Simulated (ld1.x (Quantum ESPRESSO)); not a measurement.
# Pseudopotential generation for ruthenium (Ru): PAW, LDA (PZ), scalar-relativistic.

The input file (ld1.x (Quantum ESPRESSO) 7.5):

```
&input
   title='Ru', zed=44., rel=1, dft='PZ', iswitch=3,
   config='[Kr] 4d7 5s0 5p0',
   nld=3, rlderiv=2.55, eminld=-8.0, emaxld=5.0, deld=0.04
 /
 &inputp
   pseudotype=3, lpaw=.true., tm=.true., lloc=-1, rcloc=1.35,
   nlcc=.true.,
   which_augfun='BG', rmatch_augfun=1.10,
   file_pseudopw='Ru.UPF', file_wfcaegen='ae.wfc', file_wfcncgen='nc.wfc', file_beta='beta', file_chi='chi', file_wfcusgen='us.wfc'
 /
6
4S  1  0   2.00   0.00  1.65  1.80  0.0
5S  2  0   0.00   0.00  1.65  1.80  0.0
4P  2  1   6.00   0.00  1.60  2.15  0.0
5P  3  1   0.00   0.00  1.60  2.15  0.0
4D  3  2   7.00   0.00  1.85  2.35  0.0
4D  3  2   0.00   1.90  1.85  2.35  0.0
 &test
   configts(1)='4s2 4p6 4d7 5s0 5p0'
 /
```

Command:

```bash
ld1.x < Ru.in > Ru.out
```

Output (shortened: banner, matrices, multipoles, cross overlaps and the repeated all-electron block are left out):

```
Program LD1 v.7.5
     --------------------------- All-electron run ----------------------------

     Ru
     scalar relativistic calculation

     atomic number is 44.00
     dft =PZ   lsd =0 sic =0 latt =0  beta=0.20 tr2=1.0E-14
     Exchange-correlation= PZ
                           (   1   1   0   0   0   0   0)
     mesh =1233 r(mesh) = 101.06970 a.u. xmin = -7.00 dx = 0.01250
     1 Ry =  13.60569312 eV, c = 137.03599908

     n l     nl                  e(Ry)          e(Ha)          e(eV)
     1 0     1S 1( 2.00)     -1610.7985      -805.3992    -21916.0295
     2 0     2S 1( 2.00)      -232.1208      -116.0604     -3158.1644
     2 1     2P 1( 6.00)      -208.0956      -104.0478     -2831.2850
     3 0     3S 1( 2.00)       -41.2849       -20.6425      -561.7100
     3 1     3P 1( 6.00)       -33.3898       -16.6949      -454.2914
     4 0     4S 1( 2.00)        -6.1671        -3.0836       -83.9082
     4 1     4P 1( 6.00)        -3.9708        -1.9854       -54.0259
     3 2     3D 1(10.00)       -20.6434       -10.3217      -280.8682
     4 2     4D 1( 7.00)        -0.9410        -0.4705       -12.8029
     5 0     5S 1( 0.00)        -0.7959        -0.3980       -10.8294
     5 1     5P 1( 0.00)        -0.4611        -0.2305        -6.2729

     final scf error:  8.6E-15 reached in  39 iterations

     Etot =   -9051.994038 Ry,   -4525.997019 Ha, -123158.653034 eV

     Ekin =    9358.049198 Ry,    4679.024599 Ha,  127322.745622 eV
     Encl =  -21822.019471 Ry,  -10911.009736 Ha, -296903.700248 eV
     Eh   =    3669.335167 Ry,    1834.667584 Ha,   49923.848250 eV
     Exc  =    -257.358932 Ry,    -128.679466 Ha,   -3501.546657 eV

     normalization and overlap integrals

     s(1S/1S) =  1.000000  <r> =   0.0335  <r2> =    0.0015  r(max) =   0.0216
     s(2S/2S) =  1.000000  <r> =   0.1458  <r2> =    0.0251  r(max) =   0.1229
     s(2P/2P) =  1.000000  <r> =   0.1270  <r2> =    0.0197  r(max) =   0.0981
     s(3S/3S) =  1.000000  <r> =   0.4035  <r2> =    0.1864  r(max) =   0.3600
     s(3P/3P) =  1.000000  <r> =   0.4036  <r2> =    0.1894  r(max) =   0.3555
     s(4S/4S) =  1.000000  <r> =   1.0183  <r2> =    1.1768  r(max) =   0.9078
     s(4P/4P) =  1.000000  <r> =   1.1283  <r2> =    1.4624  r(max) =   0.9785
     s(3D/3D) =  1.000000  <r> =   0.3844  <r2> =    0.1770  r(max) =   0.3022
     s(4D/4D) =  1.000000  <r> =   1.6451  <r2> =    3.3158  r(max) =   1.2102
     s(5S/5S) =  1.000000  <r> =   3.0078  <r2> =   10.2578  r(max) =   2.5943
     s(5P/5P) =  1.000000  <r> =   3.8424  <r2> =   16.8621  r(max) =   3.2489

     ------------------------ End of All-electron run ------------------------

     --------------------- Generating PAW atomic setup --------------------

      Generating local potential from pseudized AE potential:
      Matching radius rcloc =   1.3500

      Local pseudo, rcloc= 1.338 Estimated cut-off energy=    13.80 Ry

      Computing core charge for nlcc:

       r > 0.66 : true rho core
       r < 0.66 : rho core = a sin(br)/r    a=  33.77  b=   4.07

      Integrated core pseudo-charge :   7.00
      Wfc-us  4S rcutus= 1.805  Estimated cut-off energy=    17.25 Ry
      Wfc-us  5S rcutus= 1.805  Estimated cut-off energy=    35.24 Ry
      Wfc-us  4P rcutus= 2.151  Estimated cut-off energy=    18.99 Ry
      Wfc-us  5P rcutus= 2.151  Estimated cut-off energy=    35.79 Ry
      Wfc-us  4D rcutus= 2.377  Estimated cut-off energy=    20.83 Ry
      Wfc-us  4D rcutus= 2.377  Estimated cut-off energy=    18.48 Ry

     Required augmentation: BG   radius:    1.100000
     Message from routine us2paw:
     WARNING: using Bloechl style augmentation functions is not a good idea, as analytical overlap are not implemented in pwscf: use BESSEL or GAUSS instead.
     Message from routine us2paw:
     WARNING: using Bloechl style augmentation functions is not a good idea, as analytical overlap are not implemented in pwscf: use BESSEL or GAUSS instead.
     Message from routine us2paw:
     WARNING: using Bloechl style augmentation functions is not a good idea, as analytical overlap are not implemented in pwscf: use BESSEL or GAUSS instead.
     Message from routine us2paw:
     WARNING: using Bloechl style augmentation functions is not a good idea, as analytical overlap are not implemented in pwscf: use BESSEL or GAUSS instead.
     [... 1 repeated lines left out ...]
     WARNING: using Bloechl style augmentation functions is not a good idea, as analytical overlap are not implemented in pwscf: use BESSEL or GAUSS instead.
     [... 1 repeated lines left out ...]
     WARNING: using Bloechl style augmentation functions is not a good idea, as analytical overlap are not implemented in pwscf: use BESSEL or GAUSS instead.
     [... 1 repeated lines left out ...]
     WARNING: using Bloechl style augmentation functions is not a good idea, as analytical overlap are not implemented in pwscf: use BESSEL or GAUSS instead.
     [... 1 repeated lines left out ...]
     WARNING: using Bloechl style augmentation functions is not a good idea, as analytical overlap are not implemented in pwscf: use BESSEL or GAUSS instead.
     [... 1 repeated lines left out ...]
     WARNING: using Bloechl style augmentation functions is not a good idea, as analytical overlap are not implemented in pwscf: use BESSEL or GAUSS instead.
     [... 1 repeated lines left out ...]
     WARNING: using Bloechl style augmentation functions is not a good idea, as analytical overlap are not implemented in pwscf: use BESSEL or GAUSS instead.
     [... 1 repeated lines left out ...]
     WARNING: using Bloechl style augmentation functions is not a good idea, as analytical overlap are not implemented in pwscf: use BESSEL or GAUSS instead.
     [... 1 repeated lines left out ...]
     WARNING: using Bloechl style augmentation functions is not a good idea, as analytical overlap are not implemented in pwscf: use BESSEL or GAUSS instead.
     [... 1 repeated lines left out ...]
     WARNING: using Bloechl style augmentation functions is not a good idea, as analytical overlap are not implemented in pwscf: use BESSEL or GAUSS instead.
     [... 1 repeated lines left out ...]
     WARNING: using Bloechl style augmentation functions is not a good idea, as analytical overlap are not implemented in pwscf: use BESSEL or GAUSS instead.
     [... 1 repeated lines left out ...]
     WARNING: using Bloechl style augmentation functions is not a good idea, as analytical overlap are not implemented in pwscf: use BESSEL or GAUSS instead.
     [... 1 repeated lines left out ...]
     WARNING: using Bloechl style augmentation functions is not a good idea, as analytical overlap are not implemented in pwscf: use BESSEL or GAUSS instead.
     [... 1 repeated lines left out ...]
     WARNING: using Bloechl style augmentation functions is not a good idea, as analytical overlap are not implemented in pwscf: use BESSEL or GAUSS instead.
     [... 1 repeated lines left out ...]
     WARNING: using Bloechl style augmentation functions is not a good idea, as analytical overlap are not implemented in pwscf: use BESSEL or GAUSS instead.
     [... 1 repeated lines left out ...]
     WARNING: using Bloechl style augmentation functions is not a good idea, as analytical overlap are not implemented in pwscf: use BESSEL or GAUSS instead.
     [... 1 repeated lines left out ...]
     WARNING: using Bloechl style augmentation functions is not a good idea, as analytical overlap are not implemented in pwscf: use BESSEL or GAUSS instead.
     [... 1 repeated lines left out ...]
     WARNING: using Bloechl style augmentation functions is not a good idea, as analytical overlap are not implemented in pwscf: use BESSEL or GAUSS instead.
     [... 1 repeated lines left out ...]
     WARNING: using Bloechl style augmentation functions is not a good idea, as analytical overlap are not implemented in pwscf: use BESSEL or GAUSS instead.
     [... 1 repeated lines left out ...]
     WARNING: using Bloechl style augmentation functions is not a good idea, as analytical overlap are not implemented in pwscf: use BESSEL or GAUSS instead.
     [... 1 repeated lines left out ...]
     WARNING: using Bloechl style augmentation functions is not a good idea, as analytical overlap are not implemented in pwscf: use BESSEL or GAUSS instead.
     [... 1 repeated lines left out ...]
     WARNING: using Bloechl style augmentation functions is not a good idea, as analytical overlap are not implemented in pwscf: use BESSEL or GAUSS instead.
     [... 1 repeated lines left out ...]
     WARNING: using Bloechl style augmentation functions is not a good idea, as analytical overlap are not implemented in pwscf: use BESSEL or GAUSS instead.
     Gaussians generated with zeta:    25.571410

     Estimated PAW energy = -421.373218 Ryd

     ------------------- End of pseudopotential generation -------------------

     Computing logarithmic derivative in   2.54614
     Computing logarithmic derivative in   2.54614
     Computing the partial wave expansion
     R is outside the sphere for l=    0 j= 0.00
     R is outside the sphere for l=    0 j= 0.00
     R is outside the sphere for l=    1 j= 0.00
     R is outside the sphere for l=    1 j= 0.00
     R is outside the sphere for l=    2 j= 0.00
     R is outside the sphere for l=    2 j= 0.00

     ---------------------- Testing the pseudopotential ----------------------

     Ru
     scalar relativistic calculation

     atomic number is 44.00   valence charge is 16.00
     dft = SLA  PZ   NOGX NOGC   lsd =0 sic =0 latt =0  beta=0.20 tr2=1.0E-14
     mesh =1233 r(mesh) = 101.06970 xmin = -7.00 dx = 0.01250

     n l     nl             e AE (Ry)        e PS (Ry)    De AE-PS (Ry)
     1 0     4S   1( 2.00)       -6.16714       -6.16714       -0.00000
     2 1     4P   1( 6.00)       -3.97083       -3.97083        0.00000
     3 2     4D   1( 7.00)       -0.94100       -0.94100        0.00000
     2 0     5S   1( 0.00)       -0.79594       -0.79594       -0.00000
     3 1     5P   1( 0.00)       -0.46105       -0.46105       -0.00000

     eps = 5.6E-17  iter = 14

     Etot =   -9051.994038 Ry,   -4525.997019 Ha, -123158.653034 eV
     Etotps =  -421.373215 Ry,    -210.686608 Ha,   -5733.074660 eV

     Ekin =     262.863526 Ry,     131.431763 Ha,    3576.440472 eV
     Encl =    -579.634102 Ry,    -289.817051 Ha,   -7886.323712 eV
     Ehrt =     152.756284 Ry,      76.378142 Ha,    2078.355124 eV
     Ecxc =    -257.358924 Ry,    -128.679462 Ha,   -3501.546543 eV
     (Ecc =     -17.847454 Ry,      -8.923727 Ha,    -242.826979 eV)

     ---------------------- End of pseudopotential test ----------------------
```

The ghost test of this file was not conclusive. Its overlap operator is not positive definite in a basis up to 400 Ry (lowest eigenvalue p -0.48), so the file is unfit for use: the generalised eigenproblem breaks down once the basis is large enough, and its test numbers describe a broken file.

Generation and configuration tests took about 3.7 s on one core of a shared server CPU.

Transferability test of the new file with ld1.x, input:

```
&input
   title='Ru', zed=44., rel=1, dft='PZ', iswitch=2,
   config='[Kr] 4d7 5s0 5p0'
 /
 &test
   file_pseudo='Ru.UPF', nconf=10,
   configts(1)='4s2 4p6 4d7 5s0 5p0',
   configts(2)='4s2 4p6 4d7 5s1 5p0',
   configts(3)='4s2 4p6 4d6 5s0 5p0',
   configts(4)='4s2 4p6 4d5 5s0 5p0',
   configts(5)='4s2 4p6 4d8 5s0 5p0',
   configts(6)='4s2 4p6 4d6 5s1 5p0',
   configts(7)='4s2 4p6 4d7 5s0.5 5p0',
   configts(8)='4s2 4p6 4d6 5s1 5p1',
   configts(9)='4s2 4p6 4d7 5s0 5p0', lsdts(9)=1,
   configts(10)='4s2 4p6 4d7 5s1 5p0', lsdts(10)=1
 /
```

```bash
ld1.x < Ru.test.in > Ru.test.out
```

Pseudopotential blocks of its output, shortened (energy terms left out):

```
     ---------------------- Testing the pseudopotential ----------------------

     n l     nl             e AE (Ry)        e PS (Ry)    De AE-PS (Ry)
     1 0     4S   1( 2.00)       -6.16714       -6.16714       -0.00000
     2 1     4P   1( 6.00)       -3.97083       -3.97083        0.00000
     3 2     4D   1( 7.00)       -0.94100       -0.94100        0.00000
     2 0     5S   1( 0.00)       -0.79594       -0.79594       -0.00000
     3 1     5P   1( 0.00)       -0.46105       -0.46105       -0.00000

     eps = 6.0E-17  iter = 14

     Etot =   -9051.994038 Ry,   -4525.997019 Ha, -123158.653034 eV
     Etotps =  -421.373215 Ry,    -210.686608 Ha,   -5733.074660 eV

     ---------------------- End of pseudopotential test ----------------------
```

The test run then stopped with an error in new_paw_hamiltonian: “negative rho”.
